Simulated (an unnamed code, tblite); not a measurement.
Forces on [In(NMe2)H3]- (C2H9InN⁻) at its PBE0-D4/def2-SVPD geometry. The state is a singlet with charge -1.

In the def2 sets In takes a core potential; there is no spin–orbit coupling. The xTB rows come from tblite.

GFN1-xTB (tblite), largest force 1.49 eV/Å:

```xyz
13
positions Å, forces eV/Å
In   -0.294    1.046    1.565   -0.198    0.732    0.773
N     0.113   -0.460    0.060   -0.044    0.087    0.950
C     1.298   -0.284   -0.712    1.049   -0.056   -1.061
C    -0.985   -0.848   -0.763   -0.857   -0.527   -1.103
H     1.590   -1.221   -1.246   -0.057    0.188    0.141
H     2.148    0.001   -0.070   -0.184   -0.094   -0.085
H     1.218    0.501   -1.510   -0.031   -0.160    0.213
H    -1.896   -0.998   -0.160    0.211    0.004   -0.075
H    -1.246   -0.107   -1.565    0.092   -0.130    0.215
H    -0.784   -1.807   -1.299   -0.043    0.191    0.141
H     1.203    1.166    2.517   -0.241   -0.046   -0.112
H    -1.696    0.432    2.470    0.236    0.074   -0.106
H    -0.669    2.578    0.713    0.065   -0.262    0.108
```

GFN2-xTB (tblite), largest force 0.61 eV/Å:

```
In 0.048 -0.175 -0.142
N -0.055 0.187 0.371
C 0.456 0.110 -0.339
C -0.440 -0.113 -0.357
H -0.145 0.103 0.137
H -0.327 -0.045 -0.025
H -0.061 -0.151 0.186
H 0.311 0.113 -0.010
H 0.115 -0.107 0.189
H 0.074 0.157 0.141
H -0.543 0.025 -0.270
H 0.474 0.282 -0.255
H 0.092 -0.384 0.373
```

r2SCAN-D4/def2-TZVPD (unnamed code), largest force 0.38 eV/Å:

```
In 0.001 0.001 -0.021
N -0.013 0.016 0.382
C 0.288 0.054 -0.158
C -0.273 -0.086 -0.171
H -0.047 0.118 0.057
H -0.176 -0.052 -0.105
H 0.003 -0.080 0.066
H 0.185 0.037 -0.096
H 0.032 -0.073 0.066
H -0.016 0.126 0.058
H -0.062 -0.016 -0.049
H 0.063 0.015 -0.047
H 0.015 -0.060 0.018
```

Wall-clock with 13 atoms in the input: r2SCAN-D4/def2-TZVPD single point in the unnamed code, 7.5 s on 4 threads, on Arm Neoverse V1. Time covers all that its run computed. The hosts were shared with other jobs. The unnamed code was a development build.
